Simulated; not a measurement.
# Ligand exchange: In(CH3)2I + C4H11N → In(CH3)2(NH2) + C4H9I

Gas-phase species: In(CH3)2I, singlet; C4H11N (tert-butylamine) `CC(C)(C)N`, singlet; In(CH3)2(NH2), singlet; C4H9I (tert-butyl iodide) `CC(C)(C)I`, singlet. The partners trade I for NH2: In–I and C–NH2 bonds give way to In–NH2 and C–I.

Shapes, held fixed at every level: PBE0-D4/def2-TZVP. Flexible molecules stand in one conformer, not always the lowest. Programs: an electronic-structure code. The zero-point and thermal change to 298 K, harmonic and unscaled (PBE0-D4/def2-TZVP), is -7.0 kJ/mol.

```
                level                   kind  ΔH(298 K) (kJ/mol)  less CCSD(T)/def2-TZVPP
        HF/def2-TZVPP           Hartree–Fock              +150.7                    +40.6
    PBE-D4/def2-TZVPP                    GGA              +111.9                     +1.8
  BHLYP-D4/def2-TZVPP          global hybrid              +129.5                    +19.4
r2SCAN0-D4/def2-TZVPP          global hybrid              +128.9                    +18.8
       MP2/def2-TZVPP    perturbation theory              +106.0                     -4.1
     CCSD(T)/def2-SVP  coupled cluster or CI              +138.2                    +28.1
        CCSD/def2-SVP  coupled cluster or CI              +143.0                    +32.9
   CCSD(T)/def2-TZVPP  coupled cluster or CI              +110.1                      0.0
```

The highest level, CCSD(T)/def2-TZVPP, gives ΔH(298 K) = +110.1 kJ/mol; the levels span +106.0 to +150.7. The column of differences is taken from that level and isn't an error. No measured value is set beside it here. For atoms past krypton def2 sets carry core potentials with scalar relativity. Outer-core shells of I, In are correlated, in sets that cover them unevenly.

Run times: 24 timed runs behind this (inputs of 10 to 16 atoms) took 2.3 s to 10 min of wall time each (median 6.8 s), on 2 to 4 threads of various AMD EPYC and Arm Neoverse processors (where recorded), plus one NVIDIA H100 GPU for 6 of the runs. Some hosts and some GPUs were shared, so the times are rough. The program was a development build.
